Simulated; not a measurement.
```yaml
crystal:
  periodic: [false, false, false]
  atoms:
    - {symbol: B, position_ang: [-1.070750, -0.609953, 0.866281]}
    - {symbol: C, position_ang: [0.348500, -0.407264, 0.258557]}
    - {symbol: C, position_ang: [0.482433, 0.738515, -0.709062]}
    - {symbol: Cl, position_ang: [-0.505838, 0.431221, -2.157745]}
    - {symbol: Cl, position_ang: [2.175048, 1.025890, -1.175351]}
    - {symbol: H, position_ang: [-1.309866, -1.613923, 1.469012]}
    - {symbol: H, position_ang: [-1.902790, 0.246778, 0.801290]}
    - {symbol: H, position_ang: [0.747228, -1.324791, -0.185341]}
    - {symbol: H, position_ang: [0.999165, -0.213322, 1.128629]}
    - {symbol: H, position_ang: [0.120170, 1.675650, -0.293271]}
basis:
  gaussian: {orbitals: aug-pcseg-2}
hamiltonian: {xc: {name: B3LYP-D3}}
```

```sh
$ dft run in.yaml --threads 4 --pin off --events-out ev --progress --plain --max-ram 10444MiB
```

Output, abridged:

```
Error: YAML parse error: error: line 16 column 19: hamiltonian.xc: no functional is named "B3LYP-D3"; the names, which are not case-sensitive, are SVWN5, SPW92, PBE, PBE0, PBEsol, revPBE, revPBE0, RPBE, rPW86-PBE, HSE06, wPBEh, LC-wPBE, HISS, HF, BLYP, B3LYP, B3LYP5, BHLYP, CAM-B3LYP, r2SCAN, r2SCANh, r2SCAN0, r2SCAN50, B97, wB97, wB97X, wB97X-V, B97M-V, wB97M-V, B2PLYP, B2GP-PLYP, PBE0-DH, PBE-QIDH
14 | basis:
15 |   gaussian: {orbitals: aug-pcseg-2}
16 | hamiltonian: {xc: {name: B3LYP-D3}}
```

Q: What is wrong with this run?

A: The method's name isn't one that the program takes here. The program refused the input.

HSE06 is defined as in plane-wave codes.
